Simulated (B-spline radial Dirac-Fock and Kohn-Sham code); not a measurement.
Z = 99 (einsteinium), transition energy 34.5 keV. The computed values come from a radial B-spline solver: a Dirac-Hartree-Slater potential of the neutral atom with a Latter tail (no hole, which puts coefficients of high multipoles low close above an edge), finite nucleus with surface currents. The K shell is not open to conversion at this energy. Subshells that would emit electrons below 1 keV are left out.

Question: A pure transition shows α(L) = 1.19e+06, L1/L2 = 34.7 and L1/L3 = 0.117. What is its multipolarity?
A. E1
B. E4
C. M1
D. E2
E. M3
F. E3
G. M4
H. M2

Answer: E. For comparison, α(L), L1/L2, L1/L3 are E1 1.76, 0.526, 0.447; E2 2900, 0.0349, 0.0415; E3 158000, 0.0118, 0.0138; E4 2.57e+06, 0.00563, 0.00490; M1 164, 7.50, 219; M2 12400, 20.7, 1.93; M4 4.99e+07, 40.8, 0.0181.
